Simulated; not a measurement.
Reaction (substitution at a C–Cl bond): `OC(O)(O)Cl` + `O[SiH3]` → `OC(O)(O)O[SiH3]` + HCl

Isolated molecules relaxed with PBE0-D4/def2-TZVP; ΔE leaves out vibrations. CCSD(T)/CBS is the MP2 limit (def2-TZVPP, def2-QZVPP) plus CCSD(T) − MP2 in def2-TZVPP, frozen cores. This one scheme is used for every species. Functionals use def2-TZVPP. Each species was taken in one conformer, which may not be the lowest.

```json
{"level": "ωB97M-V", "ΔE (kJ/mol)": "-27.2"}
{"level": "HF/def2-QZVPP", "ΔE (kJ/mol)": "-38.5"}
```

Task: What does CCSD(T)/CBS give? (An estimate is asked.)

Result: Computed: -27.3 kJ/mol. The listed levels differ from it by 0.1, -11.2 kJ/mol.

Largest T1 diagnostic among the species: 0.012.

The D4 term adds −5.1 kJ/mol with B3LYP and −3.2 kJ/mol with PBE0; it sums over pairs of atoms, weighted by their polarisabilities, and B3LYP, whose exchange is more repulsive, gets the larger term. In def2-TZVPP, CCSD(T) changes the Hartree–Fock value by +5.7 kJ/mol (the triples alone add +3.5 kJ/mol) and MP2 changes it by +12.2 kJ/mol. From PBE to PBE0 (25 % exact exchange), in def2-TZVPP and without D4, ΔE moves by −10.5 kJ/mol.

B3LYP here is the variant with VWN-RPA as its local correlation; programs differ in this.

CCSD(T)/CBS has its own doubt, a few kJ/mol and more with outer-core shells, so smaller differences from it don't rank the levels.

Wall-clock times of runs on species here (2 to 12 atoms): CCSD(T)/def2-QZVPP single point, 0.95 s on 2 threads; CCSD(T)/def2-TZVPP single point (4 runs), 0.25 s to 5.5 min each on 2 to 4 threads. They ran on Arm Neoverse V1 or Arm Neoverse V2 (where recorded). Some hosts were shared, so the times are rough. The program was a development build.
